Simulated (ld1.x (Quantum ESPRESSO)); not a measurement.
hydrogen (H) RRKJ: all-electron and pseudo phase curves

- Element: H (Z = 1)
- Generator: ld1.x (Quantum ESPRESSO) 7.5
- Type: norm-conserving RRKJ (Kleinman–Bylander form)
- Functional: PW91
- Relativity: non-relativistic
- Frozen core: none
- Valence charge: 1
- Reference configuration: 1s1
- Partial waves: 1s (bound): rc 1.45 bohr
- Local potential: all-electron potential smoothed inside 1.30 bohr (lloc = -2)
- Core correction: none

The phase is arctan(r·u′/u) with u = r·R(r), unwrapped; energies in Ry, scanned from -2 to 5 Ry. A pole is an energy at which the radial function vanishes at the test radius. The pseudo phase is shifted by a multiple of π to meet the all-electron one at the reference energy, and phase errors are pseudo minus all-electron; the curves can meet again beyond the range given. Levels narrower than the energy grid can be missing from the lists of poles.

```json
{"channel": "s", "radius (bohr)": "1.60", "reference energy (Ry)": "-0.48", "poles, all-electron": "1.13", "poles, pseudo": "1.15", "unbroken range about the reference energy with phases within 0.05 rad": "below 4.2", "phase error 1 Ry above the reference energy (rad)": "+0.002"}
```

Phases in the s channel:

| E (Ry) | all-electron | pseudo |
| --- | --- | --- |
| -2.00 | 0.984 | 0.985 |
| -1.52 | 0.812 | 0.814 |
| -1.04 | 0.447 | 0.448 |
| -0.56 | -0.319 | -0.319 |
| -0.08 | -1.025 | -1.024 |
| 0.40 | -1.350 | -1.348 |
| 0.88 | -1.513 | -1.510 |
| 1.36 | -1.615 | -1.611 |
| 1.84 | -1.692 | -1.686 |
| 2.32 | -1.759 | -1.750 |
| 2.80 | -1.826 | -1.813 |
| 3.28 | -1.901 | -1.882 |
| 3.76 | -1.995 | -1.964 |
| 4.24 | -2.126 | -2.074 |
| 4.72 | -2.327 | -2.233 |

The calculation behind this took 0.19 s of wall time on one thread (processor not recorded).
